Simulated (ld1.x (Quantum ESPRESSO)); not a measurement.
PBEsol PAW dataset for Pu (Z = 94), fully relativistic all-electron reference.

plutonium (Pu), PAW, made with ld1.x (Quantum ESPRESSO) 7.5 (PBEsol, fully relativistic). Core [Xe] 4f14 5d10, reference 5f6 6s2 6p6 6d0 7s1.5 7p0.5. Waves: 6s (bound): rcut 1.80, rcutus 1.85 bohr; 7s (bound): rcut 1.80, rcutus 1.85 bohr; 6p (bound): rcut 2.30, rcutus 2.75 bohr; 7p (bound): rcut 2.30, rcutus 2.75 bohr; 6d (bound, empty): rcut 2.20, rcutus 2.70 bohr; 6d channel at 4.35 Ry: rcut 2.20, rcutus 2.70 bohr; 5f (bound): rcut 1.30, rcutus 1.40 bohr; 5f channel at 0.15 Ry: rcut 1.30, rcutus 1.40 bohr. Local part: all-electron potential smoothed inside 2.55 bohr (lloc = -2). Core correction: a·sin(br)/r model core, default radius (core density twice the valence density). Augmentation charge: PSQ, inside the norm-conserving radii.

Open shells are filled in proportion to 2j + 1 (rel_dist='average').

Poles of the logarithmic derivatives, all-electron (AE) and pseudo (PS). s: poles at -3.6, 2.4 (AE) and -3.6, 2.4 (PS) Ry. p1/2: poles at -2.1, 3.5 (AE) and -2.1, 3.2 (PS) Ry. p3/2: poles at -1.2, 4.6 (AE) and -1.2, 3.7 (PS) Ry. d3/2: poles at 0.8 (AE) and 0.8 (PS) Ry. d5/2: poles at 1.0 (AE) and 1.0 (PS) Ry. f5/2: poles at -0.1, 4.0 (AE) and -0.1, 4.0 (PS) Ry. f7/2: poles at -0.0, 4.0 (AE) and -0.0, 4.1 (PS) Ry. Test radius 3.01 bohr.

- Configuration tests: test run stopped at test 1 of 7 (negative rho)
- Density cutoff estimated by the generator: 348 Ry

The ghost test of this file was not conclusive.

Time and hardware: the calculation behind this needed 3.6 s of wall time on one thread (processor not recorded).
